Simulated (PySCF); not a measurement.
## NMR parameters of TiCpF3

TiCpF3, C5H5F3Ti, point group C1.

Bonds: Ti1-C2 2.361 Å, Ti1-C3 2.370 Å, Ti1-C4 2.369 Å, Ti1-C5 2.373 Å, Ti1-C6 2.371 Å, Ti1-F12 1.749 Å, Ti1-F13 1.750 Å, Ti1-F14 1.749 Å, C2-C3 1.416 Å, C2-C6 1.417 Å, C3-C4 1.414 Å, C4-C5 1.419 Å, C5-C6 1.412 Å. C2 carries H7; C3 carries H8; C4 carries H9; C5 carries H10; C6 carries H11.

GIAO calculations in PySCF 2.14 on the PBE0-D3(BJ)/def2-SVP structure: isolated species, non-relativistic, equivalent atoms averaged; basis pcSseg-1 (pcSseg-2 on Ti).

(1) Give the isotropic shieldings (ppm) with B3LYP, PBE, PBE0.

(2) And the chemical shifts, against references computed in the same way?

(3) Which part of the shielding of Ti1 depends on the functional?

(4) What couplings does PBE/pcJ-1 (pcSseg-1 on Ti) (spin–dipole term only in couplings to heteroatoms) give?

Answers

(1) 
```
             atoms                             environment  B3LYP     PBE   PBE0
               Ti1                   Ti bonded to 5 C, 3 F    138      57    194
       F12/F13/F14                   fluorine bonded to Ti  -95.3  -123.7  -82.3
    C2/C3/C4/C5/C6             carbon bonded to 2 C, Ti, H   55.1    59.0   61.5
  H7/H8/H9/H10/H11  hydrogen on a carbon bonded to 2 C, Ti  24.90   24.73  24.67
HOMO–LUMO gap (eV)                                       –   5.42    3.82   5.97
```

(2) 
```csv
atoms,"nucleus, reference",B3LYP,PBE,PBE0
Ti1,"49Ti, TiCl4",-1139,-1044,-1135
F12/F13/F14,"19F, CFCl3",267.3,268.4,259.5
C2/C3/C4/C5/C6,"13C, TMS",124.1,121.1,122.9
H7/H8/H9/H10/H11,"1H, TMS",6.49,6.47,6.60
```

(3) Diamagnetic: B3LYP 1606, PBE 1608, PBE0 1606 ppm; paramagnetic: B3LYP -1468, PBE -1551, PBE0 -1411 ppm. The diamagnetic part, set mainly by inner electrons, hardly moves; the paramagnetic part goes with low-lying magnetically allowed excitations and carries the spread.

(4) 1J(C2,H7) = 170.9, 2J(F12,F13) = 146.6, 2J(C2,H8) = 6.3, 3J(C2,H9) = 8.2, 3J(H7,H8) = 3.6 Hz (averaged over equivalent pairs; isotopes 13C, 1H, 19F).

Unscaled 19F shifts against computed CFCl3 carry errors that often reach 10 to 50 ppm.

Wall times with 14 atoms in the input: B3LYP/pcSseg-1 Ti:pcSseg-2 NMR shielding, 39 s; PBE0/pcSseg-1 Ti:pcSseg-2 NMR shielding, 53 s; PBE/pcSseg-1 Ti:pcSseg-2 NMR shielding, 61 s; PBE/pcJ-1 Ti:pcSseg-1 indirect spin-spin coupling, 76 s. They ran on one thread of Arm Neoverse V1. This isn't a like-for-like benchmark. The hosts were shared with other jobs, which can slow a run.
